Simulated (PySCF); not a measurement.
Peak assignment

Molfile (atoms numbered from 1):
```
C4H12NPSi
     RDKit          3D

 19 18  0  0  0  0  0  0  0  0999 V2000
   -1.6109   -1.3422    0.3173 C   0  0  0  0  0  0  0  0  0  0  0  0
   -2.2712    0.0188    0.1368 C   0  0  0  0  0  0  0  0  0  0  0  0
   -1.3782    1.1558    0.6554 C   0  0  0  0  0  0  0  0  0  0  0  0
   -0.1536    1.2564   -0.1892 C   0  0  0  0  0  0  0  0  0  0  0  0
    0.9781    0.9458    0.2492 N   0  0  0  0  0  0  0  0  0  0  0  0
    2.5388    0.6921   -0.3936 Si  0  0  0  0  0  4  0  0  0  0  0  0
    2.5852   -1.5454   -0.6219 P   0  0  0  0  0  0  0  0  0  0  0  0
   -2.2527   -2.1297   -0.0708 H   0  0  0  0  0  0  0  0  0  0  0  0
   -1.4252   -1.5383    1.3708 H   0  0  0  0  0  0  0  0  0  0  0  0
   -0.6575   -1.3830   -0.2072 H   0  0  0  0  0  0  0  0  0  0  0  0
   -2.4887    0.1855   -0.9209 H   0  0  0  0  0  0  0  0  0  0  0  0
   -3.2182    0.0398    0.6802 H   0  0  0  0  0  0  0  0  0  0  0  0
   -1.9287    2.0980    0.6039 H   0  0  0  0  0  0  0  0  0  0  0  0
   -1.0911    0.9613    1.6889 H   0  0  0  0  0  0  0  0  0  0  0  0
   -0.3291    1.5836   -1.2222 H   0  0  0  0  0  0  0  0  0  0  0  0
    2.9077    1.2408   -1.7065 H   0  0  0  0  0  0  0  0  0  0  0  0
    3.4140    1.2140    0.6543 H   0  0  0  0  0  0  0  0  0  0  0  0
    2.4112   -1.8117    0.7220 H   0  0  0  0  0  0  0  0  0  0  0  0
    3.9602   -1.6325   -0.5215 H   0  0  0  0  0  0  0  0  0  0  0  0
  1  2  1  0
  2  3  1  0
  3  4  1  0
  4  5  2  0
  5  6  1  0
  6  7  1  0
  1  8  1  0
  1  9  1  0
  1 10  1  0
  2 11  1  0
  2 12  1  0
  3 13  1  0
  3 14  1  0
  4 15  1  0
  6 16  1  0
  6 17  1  0
  7 18  1  0
  7 19  1  0
M  END
```

Equivalent nuclei averaged, relativity neglected, isolated molecule, a single conformation. GFN2-xTB structure; GIAO PBE0/pcSseg-1 shieldings; PySCF 2.14.

Referencing at the same level of theory: TMS for 13C (186.93 ppm) and 1H (31.72 ppm).

(1) Assign these signals to the numbered atoms. 13C{1H} NMR (computed): δ 185.2 (CH), 49.2 (CH2), 21.7 (CH2), 15.3 (CH3).

(2) Assign these signals to the numbered atoms. 1H NMR (400 MHz, computed): δ 8.66 (m, 1H), 5.58 (m, 2H), 2.39 (m, 2H), 1.61 (m, 2H), 1.16 (m, 2H), 0.95 (t, 3H).

Answers

(1) 
| δ (ppm) | atoms | environment | reason |
| --- | --- | --- | --- |
| 185.2 | C4 | C=N carbon | – |
| 49.2 | C3 | sp3 CH2 | saturated and bonded to C and H only |
| 21.7 | C2 | sp3 CH2 | – |
| 15.3 | C1 | methyl carbon | a saturated carbon with 1 carbon neighbour and no heteroatom attached |

(2) 
8.66 → H15, hydrogen on a C=N carbon
5.58 → H16/H17, hydrogen on a silicon bonded to N, P
2.39 → H13/H14, hydrogen on an sp3 CH2
1.61 → H11/H12, hydrogen on an sp3 CH2
1.16 → H18/H19, hydrogen on a phosphorus bonded to Si
0.95 → H8/H9/H10, hydrogen on a methyl carbon: far from electronegative atoms and π systems

Splittings by 31P in the carbon and heteronuclear signals aren't shown, as no couplings were computed. Shifts are as computed. Against solution values, carbons near 30 ppm lie about +3 ppm off and those near 130 ppm about +5 ppm. Of 1309 compounds with measured shifts, 239 miss one by over three times the rms of a fit or turn the order of signals round; such compounds aren't used in these exercises. No couplings were computed; multiplicities are counted from neighbouring protons, with m where these are inequivalent, close in shift, in a saturated or five-membered ring or joined by F or P, and br s for small geminal =CH2 splittings.

Run time: the PBE0/pcSseg-1 NMR shielding run behind this (19 atoms in its input) took 39 s on one thread of Arm Neoverse V1, with a peak memory of 0.86 GiB. The host was shared with other jobs.
